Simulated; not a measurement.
Program: an electronic-structure code.

input.yaml

```yaml
crystal:
  periodic: [false, false, false]
  atoms:
    - { symbol: B, position_ang: [0.0, 0.0, 0.0] }
    - { symbol: Cl, position_ang: [0.0, 0.0, 2.21] }
    - { symbol: H, position_ang: [1.0305, 0.0, -0.595] }
    - { symbol: Cl, position_ang: [-1.6108, 0.0, -0.93] }
    - { symbol: O, position_ang: [-0.219, -1.6079, 0.5392] }
    - { symbol: Si, position_ang: [-0.8631, -2.8547, -0.3844] }
    - { symbol: H, position_ang: [-0.0648, -4.0627, -0.197] }
    - { symbol: H, position_ang: [-2.2382, -3.1111, 0.0341] }
    - { symbol: H, position_ang: [-0.847, -2.4754, -1.7942] }
    - { symbol: H, position_ang: [-0.1624, -1.1927, 1.6085] }
basis:
  gaussian: { orbitals: "6-31G*" }
hamiltonian:
  xc: { name: BHLYP }
neb:
  order_check: false
  images: 5
  f_tol: 0.03
  max_iterations: 8
  final_atoms:
    - { symbol: B, position_ang: [0.0, 0.0, 0.0] }
    - { symbol: Cl, position_ang: [0.0, 0.0, 2.21] }
    - { symbol: H, position_ang: [1.0305, 0.0, -0.595] }
    - { symbol: Cl, position_ang: [-1.6108, 0.0, -0.93] }
    - { symbol: O, position_ang: [-0.219, -1.6079, 0.5392] }
    - { symbol: Si, position_ang: [-0.8631, -2.8547, -0.3844] }
    - { symbol: H, position_ang: [-0.0648, -4.0627, -0.197] }
    - { symbol: H, position_ang: [-2.2382, -3.1111, 0.0341] }
    - { symbol: H, position_ang: [-0.847, -2.4754, -1.7942] }
    - { symbol: H, position_ang: [-0.1624, -1.1927, 1.6085] }
  initial_path: idpp
```

Launched with:

```bash
$ dft run input.yaml --threads 2 --pin off --max-ram 3072MiB --backend cpu --events-out ev --progress --plain --runs-dir out
```

Task: What does the program answer?

Result: The program refused the input.

```
Error: invalid value for `neb.final_atoms`: is identical to crystal.atoms — the two endpoints must differ for a path to exist
```

Timing: the BHLYP/6-31G* path search behind this (10 atoms in its input) lasted 0.02 s of wall time on 2 threads of Intel Xeon 6975P-C (Granite Rapids). The host was shared, so the time is rough. The program was a development build.
